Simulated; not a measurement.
The numbers below are computed, except where a source is named.
Task: Pa III, 89 electrons, occupied as [Rn] 5f2 6d1. Code: a radial shooting solver on a logarithmic mesh with Libxc functionals. Model: scalar-relativistic Kohn-Sham, r2SCAN, spin-polarised, spherical densities, finite nucleus; open shells are filled with parallel spins first (spin-orbit coupling, left out, can overturn this in heavy ions); meta-GGA in the generalised Kohn-Sham scheme; Fermi nuclear charge, rms radius 5.6995 fm. Some entries of the table are withheld. Estimate them.

orbital,occ.,eigenvalue (Ry),<1/r> (bohr^-1)
1s down,1,-8307.559,120.2
1s up,1,-8307.559,120.2
2s up,1,-1550.276,28.35
2s down,1,-1550.275,28.35
2p up,3,-1293.430,23.82
2p down,3,-1293.429,23.82
3s up,1,-391.6859,10.47
3s down,1,-391.6696,10.47
3p up,3,-319.9107,9.190
3p down,3,-319.8938,9.191
3d up,5,-256.2618,8.528
3d down,5,-256.2484,8.528
4s up,1,-100.3809,4.558
4s down,1,-100.3718,4.558
4p up,3,-76.83408,4.027
4p down,3,-76.82774,4.027
4d up,5,-52.59549,3.635
4d down,5,-52.58785,3.635
4f up,7,-26.81709,3.285
4f down,7,-26.80215,3.285
5s up,1,-22.91879,2.033
5s down,1,-22.86601,2.036
5p up,3,-15.72234,1.759
5p down,3,-15.64761,1.763
5d up,5,-7.95322,1.455
5d down,5,-7.85393,1.459
6s up,1,-4.41502,0.8665
6s down,1,-4.30514,0.8644
6p up,3,-2.67823,0.6962
6p down,3,-2.56847,0.6965
5f up,2,-1.12580,0.8716
6d up,1,-1.04819,(1)
5f down,0,-0.98995,0.8817
6d down,0,-0.89987,(2)

Result: 
(1) 6d up <1/r> (bohr^-1): 0.4597
(2) 6d down <1/r> (bohr^-1): 0.4661

Run time: the calculation behind this took 0.4 s on one thread (processor not recorded).
